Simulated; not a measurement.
Reactions of `NB(O)CF`.

Program: an electronic-structure code. Geometries: PBE0-D4/def2-TZVP. ΔE: electronic, gas phase. CCSD(T)/CBS adds triple-zeta CCSD(T) − MP2 to the extrapolated MP2 energy (def2 sets, frozen cores). This one scheme is used for every species. One conformer a species, not always the lowest.

(1) Order these by ΔE at CCSD(T)/CBS, lowest first. (Best estimate.)
A. `NB(O)CF` + `C=C[Si](O)(O)[SiH3]` → `NB([SiH3])CF` + `C=C[Si](O)(O)O`
B. `NB(O)CF` + HCl → `NB(Cl)CF` + H₂O
C. `NB(O)CF` + SiH₄ → `OB([SiH3])CF` + NH₃
D. `NB(O)CF` + H₂O → `NB(O)CO` + H–F
E. `NB(O)CF` → `NC(O)BF`

Largest T1 diagnostic: 0.013, for `OB([SiH3])CF`.

## Answers

(1) A (-7.4 kJ/mol), D (+8.0 kJ/mol), B (+33.0 kJ/mol), C (+132.9 kJ/mol), E (+165.9 kJ/mol).

Wall times of runs on species here: PBE0-D4/def2-TZVP relaxation (13 runs), 0.65 to 66 s each. They ran on 2 to 4 threads of various AMD EPYC and Arm Neoverse processors (where recorded), plus one NVIDIA H100 GPU for one of the runs. Some shared hosts and GPUs; development build.
